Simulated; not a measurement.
Reaction (ligand exchange at the Si–Se bond): `[SiH3][Se]BCl` + `NC(Cl)=[Se]` → `[SiH3]NC(Cl)=[Se]` + `ClB[SeH]`

Computed with an electronic-structure code on PBE0-D4/def2-TZVP structures; ΔE is electronic, products minus reactants. CCSD(T)/CBS adds triple-zeta CCSD(T) − MP2 to the extrapolated MP2 energy (def2 sets, frozen cores). Functionals use def2-TZVPP. For Se outer-core shells are correlated without core-valence functions, which leaves a few kJ/mol of doubt a bond. Scalar relativity is left out up to krypton. Each species was taken in one conformer, which may not be the lowest.

Is it downhill or uphill in electronic energy at CCSD(T)/CBS, and by how much? (Estimate.)

The program gave: Uphill: ΔE = +2.3 kcal/mol.

What do these levels give: PBE-D4, PBE0-D4, PBE, CCSD/def2-TZVPP, HF/def2-QZVPP, MP2/def2-QZVPP? (An estimate is asked.)

The program gave: PBE-D4 4.1, PBE0-D4 4.2, PBE 4.5, CCSD/def2-TZVPP 1.6, HF/def2-QZVPP 2.5, MP2/def2-QZVPP 2.2 kcal/mol.

Largest T1 diagnostic among the species: 0.016.

In def2-TZVPP, CCSD(T) changes the Hartree–Fock value by −1.3 kcal/mol (the triples alone add −0.2 kcal/mol) and MP2 changes it by −1.0 kcal/mol.

Wall times of runs on species here (5 to 9 atoms): PBE-D4/def2-TZVPP single point (4 runs), 2.2 to 3.6 s each; PBE0-D4/def2-TZVP vibrational analysis (3 runs), 84 s to 2.8 min each. They ran on 2 to 4 threads of various AMD EPYC and Arm Neoverse processors (where recorded). Some hosts were shared with other jobs. The program was a development build.
